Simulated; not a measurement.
The first iterations of a band of C2H6BFO2 + H2 (14 atoms, charge 0, multiplicity 1).

Method: RKS revPBE-D4/6-31G*.

| Item | Value |
| --- | --- |
| movable images | 5 |
| climbing image | yes |
| spring | 5.0 eV/Å² |
| optimiser | quadratic models (default) |
| start path | through a guess of the saddle point |
| force threshold | 0.05 eV/Å |
| iteration limit | 60 |
| end points | relaxed |

First end point:

```xyz
14
Properties=species:S:1:pos:R:3
B 0.503 0.418 -0.215
F 0.704 1.478 0.608
O 0.178 -0.820 0.284
C 0.008 -0.999 1.699
O 0.633 0.635 -1.559
C 0.423 -0.458 -2.466
H -1.395 2.453 1.649
H -2.046 2.678 1.938
H 0.763 -0.439 2.277
H -0.998 -0.666 2.012
H 0.110 -2.076 1.909
H -0.524 -0.984 -2.253
H 1.252 -1.186 -2.402
H 0.390 -0.034 -3.483
```

Last end point:

```xyz
14
Properties=species:S:1:pos:R:3
B -0.631 0.368 -0.159
F 1.149 2.021 1.268
O -0.105 -0.770 0.391
C -0.143 -0.936 1.820
O -0.491 0.653 -1.486
C 0.282 -0.238 -2.315
H 0.230 2.089 1.043
H -1.282 1.167 0.494
H 0.521 -0.198 2.299
H -1.171 -0.816 2.212
H 0.210 -1.956 2.043
H -0.223 -1.216 -2.414
H 1.287 -0.400 -1.890
H 0.367 0.233 -3.306
```

| iteration | highest image above the first end (eV) | largest band force component (eV/Å) |
| --- | --- | --- |
| 1 | 2.444 | 3.473 |
| 2 | 2.318 | 1.790 |
| 3 | 1.994 | 1.719 |
| 4 | 2.017 | 1.930 |
| 5 | 1.903 | 1.246 |
| 6 | 1.761 | 0.370 |
| 7 | 1.970 | 1.642 |
| 8 | 2.015 | 1.684 |
| 9 | 2.083 | 1.630 |
| 10 | 2.123 | 1.552 |
| 11 | 2.166 | 1.385 |
| 12 | 2.211 | 1.287 |

Does the band converge within its limit, and where does its top end?

The run converged. It ended after 38 iterations with the highest image 2.355 eV above the first end. Neighbouring images differ by up to 2.3 eV, so the band resolves the path poorly. A vibrational analysis at the climbing image gives one clearly imaginary mode, 1000i cm⁻¹: a first-order saddle point. Another band between the same ends, with other settings, climbed to 1.48 eV only, so this may not be the lowest route. The orbitals stay closed-shell, which can raise the energy where a bond breaks towards radicals; this wasn't checked here.

The run took 2.6 min on 2 threads of AMD EPYC 9R45 96-Core Processor (Zen 5), with other jobs on the host, peak memory 0.17 GiB.
